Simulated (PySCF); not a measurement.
## Identify the compound

The spectra below were simulated for a compound C$_{6}$H$_{11}$ClSi.

1H NMR (400 MHz, computed): δ 6.10 (br s, 1H), 5.81 (br s, 1H), 5.38 (m, 1H), 2.59 (m, 1H), 2.25 (m, 1H), 2.19 (m, 1H), 1.88 (m, 1H), 1.47 (m, 1H), 1.39 (m, 1H), 1.18 (m, 1H), 0.94 (m, 1H).

13C{1H} NMR (computed): δ 156.4 (C), 133.7 (CH2), 44.4 (CH2), 34.4 (CH2), 29.0 (CH2), 22.0 (CH2).

Method: shielding tensors at PBE0/pcSseg-1 (GIAO), geometry from GFN2-xTB, in PySCF 2.14.0 with density-fitted response routines (gas phase, one computed conformer, no relativistic terms).

Chemical shifts δ = σref − σ; 1H and 13C against TMS, all at this level.

Q: What is the structure?

A: 
- Rings plus π bonds: 2 (1 ring in the answer).
- 6 carbon signals for 6 carbons: no two carbons are equivalent.
- Carbon types of the structure: 1 × C, 5 × CH2, leaving 1 H on heteroatoms.
- δC 156.4: fully substituted alkene carbon; an sp2 carbon of a C=C bond.
- δC 133.7: terminal =CH2 carbon; an sp2 carbon of a C=C bond.
- δC 44.4: allylic sp3 CH2; saturated and bonded to C and H only.
- δC 34.4, 29.0: sp3 CH2 in a ring; aliphatic region, no heteroatom directly attached.
- δH 6.10, 5.81: hydrogen on a terminal =CH2 carbon; olefinic region.
- δH 2.59, 2.25: hydrogen on an allylic sp3 CH2; allylic position.
- δH 1.47, 0.94: hydrogen on an sp3 CH2 bonded to Si.

These data were computed for `C=C1CCCC[Si@@H]1Cl`.

The data come from this structure; uniqueness wasn't tested.

Shifts are as computed. Against solution values, carbons near 30 ppm lie about +3 ppm off and those near 130 ppm about +5 ppm. Of 1211 compounds with measured shifts, 218 miss one by over three times the rms of a fit or turn the order of signals round; such compounds aren't used in these exercises. Multiplicities follow the n + 1 count of equivalent neighbours, as no J values were calculated; m marks all less simple cases, F and P coupling included.

Cost: the PBE0/pcSseg-1 NMR shielding run behind this (19 atoms in its input) took 86 s on one thread of Arm Neoverse N1, with a peak memory of 0.93 GiB. The host was shared with other jobs.
